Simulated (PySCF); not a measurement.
Here is a job for PySCF.
```python
from pyscf import gto, scf, dft

mol = gto.Mole()
mol.atom = '''
    F    -1.22261386   -0.51635383   -0.00299560
    S    -0.00426607    0.57046599   -0.00656447
    F     1.23019799   -0.49780793    0.01466578
'''
mol.basis = 'def2-svp'
mol.verbose = 4
mol.build()

mf = dft.RKS(mol)
mf.xc = 'b3lyp'
mf.kernel()
mf.analyze()
```

**Question.** What does this run give for the total energy, HOMO energy, number of basis functions, nuclear repulsion energy, dipole moment?

**Answer.** 
| Property | Result |
|---|---|
| total energy | -597.5363 Eh |
| HOMO energy | -7.00 eV |
| number of basis functions | 46 |
| nuclear repulsion energy | 110.8210 Eh |
| dipole moment | 1.59 D |
